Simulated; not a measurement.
Species: Es14+. Configuration: [Hg] 5f4 7p1 (not the ground configuration). All-electron calculation, scalar-relativistic Kohn-Sham, LDA (Slater exchange, Perdew-Wang correlation), spin-polarised, spherical densities, point nucleus; open shells are filled with parallel spins first (spin-orbit coupling, left out, can overturn this in heavy ions). Program: a radial shooting solver on a logarithmic mesh with Libxc functionals.

Normalised radial functions P(r) = r R(r), r in bohr:

```
   r/bohr * 5d up, o 6s down, + 5f up (the largest magnitude, 1.3, reaches the edge; | marks zero, & curves that meet)
 0.001452                             &  o
 0.001952                             &  o
 0.002645                             &  o
 0.003556                             &   o
 0.004819                             &   o
 0.006479                             &  o
 0.008781                             & o
  0.01181                             +&
  0.01587                            o+*
  0.02151                         o   + *
  0.02892                        o    +   *
   0.0392                        o    |+    *
   0.0527                            o|+       *
  0.07142                             |  + o      *
  0.09603                             |     + o *
   0.1291                             |  &      +
    0.175                    *  o     |            +
   0.2352             *     o         |            +
   0.3188                   *         |o    +
   0.4286                      +      |        *    o
   0.5809         +                   |        o                *
    0.781    +            o           |                          *
     1.05    o    +                   |               *
    1.423            o      +         |    *
    1.913                       o  +  |*
    2.593                            o&
    3.486                             &
    4.725                             &
    6.353                             &
```

5d up: eigenvalue -392.94 eV, 2 radial nodes at r = 0.141, 0.378 bohr, <r> = 0.728 bohr, 90 % of the charge inside 1.04 bohr. 6s down: eigenvalue -288.00 eV, 5 radial nodes at r = 0.0133, 0.0560, 0.144, 0.314, 0.661 bohr, <r> = 1.11 bohr, 90 % of the charge inside 1.53 bohr. 5f up: eigenvalue -253.08 eV, 1 radial node at r = 0.372 bohr, <r> = 0.870 bohr, 90 % of the charge inside 1.28 bohr.

The calculation behind this took 0.37 s of wall time on one thread (processor not recorded).
